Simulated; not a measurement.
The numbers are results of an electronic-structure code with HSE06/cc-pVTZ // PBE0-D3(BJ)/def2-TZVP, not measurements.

Input:
```yaml
crystal:
  periodic: [false, false, false]
  atoms:
    - { symbol: O, position_ang: [-0.688434, -0.361674, -0.004984] }
    - { symbol: Si, position_ang: [0.585395, 0.698275, -0.004988] }
    - { symbol: H, position_ang: [-1.55074, 0.061808, -0.027849] }
    - { symbol: H, position_ang: [1.653778, -0.39841, 0.037821] }
basis:
  gaussian: { orbitals: cc-pVTZ }
hamiltonian:
  xc: hse06
```

Output:

```
Functional definition: HSE06
571 factors; their error is unknown
49 factors; integrals over basis functions are off by at most 2.8e-6 eV
mean field evaluation 1: about -9947.4474 eV, gradient 5.2e1 eV
mean field evaluation 2: about -9922.5590 eV, gradient 1.2e2 eV
mean field evaluation 4: about -9951.9406 eV, gradient 2.9e0 eV
mean field evaluation 8: about -9951.9991 eV, gradient 2.2e-2 eV
mean field -9951.99907261 eV, -365.7292202113 hartree, gradient 2.7e-5 eV, S^2 0.000000; 0 other end points of the search recorded, 0 dependent functions left out
reference -9951.99909909 eV, -365.7292211843 hartree; 12, 12 occupied and 80, 80 virtual orbitals, 571 factors
Total energy: -9951.99909909 eV, -365.7292211843 hartree
```
